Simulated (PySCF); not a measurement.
The vertical singlet excitations below were computed for one of the candidates. Theory: TDDFT PBE0/def2-SVPD, vertical, gas phase, core orbitals frozen in the response (PySCF 2.14.0, density-fitted response routines). Geometries: GFN2-xTB, one conformer each.

```json
{"state": "S1", "E (eV)": "4.76", "λ (nm)": "260.7", "f": "0.0073"}
{"state": "S2", "E (eV)": "5.03", "λ (nm)": "246.7", "f": "0.024"}
{"state": "S3", "E (eV)": "5.09", "λ (nm)": "243.7", "f": "0.122"}
{"state": "S4", "E (eV)": "5.35", "λ (nm)": "231.5", "f": "0.112"}
{"state": "S5", "E (eV)": "5.56", "λ (nm)": "223.0", "f": "0.017"}
{"state": "S6", "E (eV)": "5.71", "λ (nm)": "217.2", "f": "0.0061"}
{"state": "S7", "E (eV)": "6.26", "λ (nm)": "198.1", "f": "0.0057"}
{"state": "S8", "E (eV)": "6.37", "λ (nm)": "194.7", "f": "0.0088"}
```

Orbital energies (eV): HOMO-3 -8.84, HOMO-2 -8.66, HOMO-1 -7.57, HOMO -7.26, LUMO -1.29, LUMO+1 -0.99, LUMO+2 -0.69.

Problem. Which structure fits? All have the formula C4H8O2Si2.
A. `C#C[C@H]([SiH2][SiH3])C(=O)O`
B. `C#C[Si](O)(O)[SiH2]C=C`
C. `O=C1OC[Si@H]1[SiH]1CC1`
D. `[SiH3]OC1=CC=C[SiH2]O1`

Solution. C. Its S1 lies at 4.76 eV; the nearest of the others has S1 at 4.31 eV. S1 is HOMO→LUMO+1 (36%), HOMO-1→LUMO+1 (26%), HOMO-1→LUMO+2 (22%). Löwdin shares by element: HOMO carbon 37% or more, silicon 23% or more, oxygen 13% or more (atoms not listed hold the other 28%); LUMO silicon 52%, carbon 17% or more (atoms not listed hold the other 31%). At the same level the other candidates give, for their lowest levels:
- `C#C[Si](O)(O)[SiH2]C=C`: 5.87 eV (f 0.010); 6.05 eV (f 0.013); 6.13 eV (f 0.000); 6.21 eV (f 0.015); 6.39 eV (f 0.012); T1 4.31 eV; HOMO -7.83, LUMO -0.72 eV
- `[SiH3]OC1=CC=C[SiH2]O1`: 4.31 eV (f 0.204); 4.72 eV (f 0.001); 5.27 eV (f 0.000); 5.65 eV (f 0.000); 5.97 eV (f 0.007); T1 2.73 eV; HOMO -5.90, LUMO -0.87 eV
- `C#C[C@H]([SiH2][SiH3])C(=O)O`: 5.67 eV (f 0.015); 5.81 eV (f 0.007); 6.37 eV (f 0.004); 6.54 eV (f 0.022); 6.68 eV (f 0.004); T1 5.17 eV; HOMO -7.72, LUMO -0.73 eV

Shape of the structure used: `[O:1]=[C:2]1[O:3][CH2:4][Si@H:5]1[SiH:6]1[CH2:7][CH2:8]1`: C4–Si5–Si6–C7 -96°.
Triplets come from the Tamm–Dancoff approximation.

Run times: 4 timed runs behind this (TDDFT PBE0/def2-SVPD; inputs of 16 atoms) needed 81 s to 1.9 min of wall time each, on one thread of Arm Neoverse N1 or Intel Xeon at 2.7 GHz. The hosts were shared with other jobs, which can slow a run.
